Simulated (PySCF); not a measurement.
A species of formula C8H14O has this rotational fingerprint, computed with PBE0-D3(BJ)/def2-SVP geometry optimisation, gas phase in PySCF:

| Property | Result |
| --- | --- |
| Rotational constants | A = 3228, B = 864.8, C = 754.2 MHz |
| Dipole components | \|μa\| = 0.39 D, \|μb\| = 0.40 D, \|μc\| = 0.98 D |
| Inertial defect | -70.91 u·Å² |
| κ | -0.91 |

**Question.** Which structure is it? (One computed conformer of each.)
A. `[CH3:1][CH2:2][C@:3]12[CH2:4][CH2:5][C@H:6]([CH2:7][CH2:8]1)[O:9]2` with C1–C2–C3–C4 65°
B. `[CH2:1]=[CH:2][O:3][C:4](=[CH2:5])[C:6]([CH3:7])([CH3:8])[CH3:9]` with C1–C2–O3–C4 149°, C2–O3–C4–C5 -22°
C. `[CH2:1]=[C:2]([CH2:3][CH3:4])[C:5](=[CH2:6])[CH2:7][O:8][CH3:9]` with C1–C2–C3–C4 100°, C1–C2–C5–C6 178°, C2–C5–C7–O8 172°, C5–C7–O8–C9 -85°

**Answer.** C. It is C=C(CC)C(=C)COC, a near-prolate asymmetric top, point group C1. The candidates at the same level (rigid rotor, commonest isotopes):

```
                SMILES  A (MHz)  B (MHz)  C (MHz)  μa (D)  μb (D)  μc (D)  Δ (u·Å²)  point group                        rotor
     C=COC(=C)C(C)(C)C     2875     1019    914.7    0.35    0.37    0.38   -119.10           C1               asymmetric top
       C=C(CC)C(=C)COC     3228    864.8    754.2    0.39    0.40    0.98    -70.91           C1  near-prolate asymmetric top
CC[C@]12CC[C@H](CC1)O2     3000     1378     1249    0.05    0.00    1.39   -130.56           Cs               asymmetric top
```

`C=COC(=C)C(C)(C)C` has C 21 % too high; `CC[C@]12CC[C@H](CC1)O2` has C 66 % too high. No structure here is proved a minimum.

Cost: 3 timed runs behind this (PBE0-D3(BJ)/def2-SVP geometry optimisation; inputs of 23 atoms) needed 2.1 to 3.8 min of wall time each, on one thread (processor not recorded).
